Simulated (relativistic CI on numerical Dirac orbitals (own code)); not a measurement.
## Radial parameters of Bk94+

These numbers are calculated, not measured: Dirac-Coulomb-Breit CI, KLI orbitals optimised for each configuration, QED by a radiative potential, unscaled Slater integrals (own radial code, finite nucleus).

Slater integrals F^k, G^k are unscaled and averaged over j, outside the closed core 1s2; ζ comes from projecting the Hamiltonian with its Breit term on Σ l·s of the shell.

- 2p: ζ(2p) = 2.9251e+07 cm⁻¹; <r>(2p) = 0.04653, <r^2>(2p) = 0.002681 (bohr units).
- 3p: ζ(3p) = 8.7494e+06 cm⁻¹; <r>(3p) = 0.1193, <r^2>(3p) = 0.01666 (bohr units).
- 3d: ζ(3d) = 1.2821e+06 cm⁻¹; <r>(3d) = 0.1061, <r^2>(3d) = 0.01295 (bohr units).

Averages of the first 10 configurations, taken without configuration mixing, which lowers the lowest level and can move excited configurations by several eV; other configurations of the list can lie among them:

```csv
Configuration,Parity,States,Average energy above the lowest level (eV)
2s,even,2,0.2
2p,odd,6,3937.0
3s,even,2,21511.5
3p,odd,6,22675.1
3d,even,10,23466.2
4s,even,2,28760.8
4p,odd,6,29243.1
4d,even,10,29575.1
4f,odd,14,29688.5
5s,even,2,32008.6
```

The calculation behind this needed 0.6 s (wall time) on one thread (processor not recorded).
